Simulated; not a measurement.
Yb II, 69 electrons, occupied as [Kr] 4d10 4f14 5s1 5p6 6s1 7s1 (not the ground configuration).

Method: scalar-relativistic Kohn-Sham, LDA (Slater exchange, Perdew-Wang correlation), spin-polarised, spherical densities, point nucleus; open shells are filled with parallel spins first (spin-orbit coupling, left out, can overturn this in heavy ions); computed with a radial shooting solver on a logarithmic mesh with Libxc functionals.

Energy parts (hartree):
total: -14048.6399
kinetic: 15307.8537
electron-nucleus: -34551.3048
Hartree: 5478.3876
exchange-correlation: -283.5763

Orbitals (lengths in bohr, moments of r in powers of bohr; <r^-3> diverges for s and p1/2; r(90%) holds 90 % of the orbital's charge):
| orbital | occ. | eigenvalue (hartree) | r(90%) | <r^-3> | <1/r> | <r^4> |
|---|---|---|---|---|---|---|
| 1s up | 1 | -2249.416 | 0.0357 | - | 80.60 | 7.568e-07 |
| 1s down | 1 | -2249.410 | 0.0357 | - | 80.60 | 7.568e-07 |
| 2s up | 1 | -381.6699 | 0.129 | - | 18.79 | 0.0001163 |
| 2s down | 1 | -381.6664 | 0.129 | - | 18.79 | 0.0001163 |
| 2p up | 3 | -336.5803 | 0.121 | 15960 | 17.26 | 0.00008926 |
| 2p down | 3 | -336.5768 | 0.121 | 15960 | 17.26 | 0.00008926 |
| 3s up | 1 | -86.47621 | 0.318 | - | 6.940 | 0.004357 |
| 3s down | 1 | -86.47308 | 0.318 | - | 6.940 | 0.004357 |
| 3p up | 3 | -72.88628 | 0.324 | 3481 | 6.462 | 0.004622 |
| 3p down | 3 | -72.88311 | 0.324 | 3481 | 6.462 | 0.004622 |
| 3d up | 5 | -56.31437 | 0.305 | 457.9 | 6.122 | 0.003600 |
| 3d down | 5 | -56.31121 | 0.305 | 457.9 | 6.122 | 0.003600 |
| 4s up | 1 | -17.49213 | 0.702 | - | 2.935 | 0.1058 |
| 4s down | 1 | -17.48646 | 0.702 | - | 2.935 | 0.1057 |
| 4p up | 3 | -13.03240 | 0.756 | 791.2 | 2.677 | 0.1411 |
| 4p down | 3 | -13.02570 | 0.755 | 791.6 | 2.677 | 0.1408 |
| 4d up | 5 | -7.16297 | 0.845 | 87.39 | 2.364 | 0.2193 |
| 4d down | 5 | -7.15384 | 0.844 | 87.51 | 2.366 | 0.2183 |
| 4f up | 7 | -0.74686 | 1.32 | 12.47 | 1.750 | 1.820 |
| 4f down | 7 | -0.72967 | 1.31 | 12.58 | 1.758 | 1.737 |
| 5s up | 1 | -2.65668 | 1.72 | - | 1.112 | 3.828 |
| 5s down | 0 | -2.62104 | 1.72 | - | 1.112 | 3.832 |
| 5p up | 3 | -1.61722 | 2.07 | 102.1 | 0.9267 | 7.907 |
| 5p down | 3 | -1.58240 | 2.07 | 101.8 | 0.9261 | 7.888 |
| 6s up | 1 | -0.51571 | 4.51 | - | 0.4061 | 178.1 |
| 6s down | 0 | -0.47496 | 4.55 | - | 0.4051 | 184.7 |
| 7s up | 1 | -0.18327 | 9.58 | - | 0.1850 | 3716 |
| 7s down | 0 | -0.16000 | 10.1 | - | 0.1771 | 4499 |

The highest occupied level is 7s up at -4.987 eV. The configuration is held as typed, so some empty levels lie below it. Summed over all electrons, <r^2> = 96.03 bohr^2, which gives a Langevin (diamagnetic) susceptibility term of -76.1 x 10^-6 cm^3/mol.

The run behind this took 0.28 s (wall time) on one thread (processor not recorded).
